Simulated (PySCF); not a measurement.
PySCF was given this input:
```python
from pyscf import gto, scf, mp

mol = gto.Mole()
mol.atom = '''
    P    -1.22513273   -0.18858373    0.40247436
    P     1.15923065    0.20673919   -0.32030056
    H    -1.60413451    1.03387345   -0.14579888
    H    -1.45834842   -0.84719140   -0.80534801
    H     1.54695439   -0.87997430    0.45161677
    H     2.50405968    0.42096026   -0.73307690
'''
mol.basis = 'def2-svp'
mol.spin = 2
mol.verbose = 4
mol.build()

mf = scf.UHF(mol)
mf.kernel()

pt = mp.MP2(mf)
pt.kernel()
print('E(MP2) = %.10f' % pt.e_tot)
```

Q: Give the total energy at the level MP2/def2-SVP in PySCF.

A: -683.7417 Eh

Q: Give the SCF-reference Mulliken (on the basis functions themselves) charges in atom order at the level MP2/def2-SVP.

A: P1 0.03, P2 0.11, H3 -0.03, H4 -0.03, H5 -0.02, H6 -0.06

Q: What is the nuclear repulsion energy at this geometry?

A: 81.2788 Eh

The total energy and charges belong to triplet diphosphane (`mol.spin = 2`), an excited state: the molecule's ground state is a closed-shell singlet. The nuclear repulsion depends only on the geometry.
